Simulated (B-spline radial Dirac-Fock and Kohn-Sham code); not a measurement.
**Auger decay of the 4d5/2 hole in At⁵⁺**

System: the At⁵⁺ ion, configuration [Xe] 4f14 5d10 6s2.

Input file task.json (cfg lists n, l and occupation; rrms is the nuclear radius in fm):

```json
{"items": [{
  "Z": 85,
  "q": 5,
  "cfg": [[1, 0, 2], [2, 0, 2], [2, 1, 6], [3, 0, 2], [3, 1, 6], [3, 2, 10], [4, 0, 2], [4, 1, 6], [4, 2, 10], [4, 3, 14], [5, 0, 2], [5, 1, 6], [5, 2, 10], [6, 0, 2]],
  "A": 210,
  "rrms": 5.5391,
  "do": ["binding", "quiet", "decay"],
  "holes": ["K", "L1", "L2", "L3", "M1", "M2", "M3", "M4", "M5", "N1", "N2", "N3", "N4", "N5", "N6", "N7"]
}]}
```

Command: `python xray_run.py task.json out`

The computed values come from a radial finite-basis atomic code: a relativistic independent-particle model: LDA orbitals of the hole state, radiative multipoles to third order, Auger rates from the Coulomb interaction with a continuum orbital, Dirac-Fock energies. Kinetic energies are configuration averages from the vacuum level; the two-hole energies are estimated from single-hole states.

| transition | kinetic energy (eV) | width (meV) | share (%) |
| --- | --- | --- | --- |
| N5-N7N7 | 2.72 | 438 | 7.4 |
| N5-N6O1 | 7.97 | 77.1 | 1.3 |
| N5-N7O1 | 14.26 | 687 | 11.7 |
| N5-N6O2 | 61.18 | 50.1 | 0.9 |
| N5-N7O2 | 67.25 | 718 | 12.2 |
| N5-N6O3 | 92.22 | 101 | 1.7 |
| N5-N7O3 | 98.58 | 713 | 12.1 |
| N5-N6O5 | 176.2 | 625 | 10.6 |
| N5-N7O4 | 178.1 | 620 | 10.5 |
| N5-N7O5 | 182.6 | 1150 | 19.6 |
| N5-O1O5 | 185.2 | 86.8 | 1.5 |
| N5-N7P1 | 217.3 | 128 | 2.2 |
| N5-O2O5 | 237.2 | 62.2 | 1.1 |
| N5-O3O5 | 268.6 | 84.7 | 1.4 |
| N5-O4O5 | 345.6 | 75.9 | 1.3 |
| N5-O5O5 | 349.9 | 84.9 | 1.4 |

Coster-Kronig rates are the weakest part of this model and often come out 1.5 to 2.5 times too large. Channels within a few eV of threshold rest on estimated energies and may be closed in reality. The listed channels hold 97 % of the non-radiative rate. Summed by principal shells, of 5.89 eV in all: NNO 81.2 %, NOO 8.7 %, NNN 7.4 %, NNP 2.4 %, NOP 0.3 %.
